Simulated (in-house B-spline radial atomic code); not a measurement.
## Ionising Ts with different functionals

Computed with an all-electron radial atomic-structure program (B-spline basis): four-component Dirac-Coulomb Hamiltonian, Fermi nucleus of rms radius 6.1289 fm, spin-restricted, spherical fractional occupations for the functionals, and exact exchange of hybrids averaged over the configuration. The ionisation energy is the difference of two self-consistent energies, [Rn] 5f14 6d10 7s2 7p5 → [Rn] 5f14 6d10 7s2 7p4, without Breit or QED terms; ε is the level of the shell that loses the electron (mean over j). The electron is taken from both j subshells in proportion to 2j + 1, so the result is a j average, not the step between ground levels.

```csv
method,rung,ΔSCF (eV),-ε(7p) (eV)
B3LYP,global hybrid,10.94,8.23
B97-1,global hybrid,10.83,8.17
LC-wPBE,range-separated hybrid,10.84,10.81
HSE06,range-separated hybrid,10.91,8.03
```

(1) Among the functionals, which spreads more, the ΔSCF values or the orbital energies?

Results:

(1) The orbital energies: ΔSCF values span about 0.11 eV and the orbital energies 2.79 eV; here energy differences depend much less on the functional than eigenvalues do.

Timing: 4 timed runs behind this took 7 to 37 s of wall time each, on one thread (processor not recorded).
